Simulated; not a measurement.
The numbers below are computed, except where a source is named.
All-electron atom: the fluorine ion F7+ in [He].

Level of theory: Dirac Kohn-Sham, LDA (Slater exchange, VWN5 correlation), spin-unpolarised, spherical densities, point nucleus (a radial shooting solver on a logarithmic mesh with Libxc functionals).

Energy parts (eV):
| part | energy |
|---|---|
| total | -2040.824 |
| kinetic | 2041.229 |
| electron-nucleus | -4243.718 |
| Hartree | 292.663 |
| exchange-correlation | -130.997 |

Orbitals (lengths in bohr, moments of r in powers of bohr; r(max) is where P^2 peaks):
orbital  occ.  eigenvalue (eV)    <r^2>  r(max)     <r>
1s1/2       2        -895.2698  0.04111  0.1144  0.1749

The highest occupied level is 1s1/2 at -895.27 eV. For comparison, the ionisation energy in NIST's Atomic Spectra Database is 953.90 eV (theoretical). In exact Kohn-Sham theory the highest level is minus the ionisation energy, but local and semilocal functionals leave it too shallow, through self-interaction and a potential that decays too fast; potentials with the right tail come closer. Summed over all electrons, <r^2> = 0.08222 bohr^2, which gives a Langevin (diamagnetic) susceptibility term of -0.0651 x 10^-6 cm^3/mol. The density falls to 0.001 e/bohr^3 at r = 0.76 bohr.

Run time: the run behind this took 0.02 s (wall time) on one thread (processor not recorded).
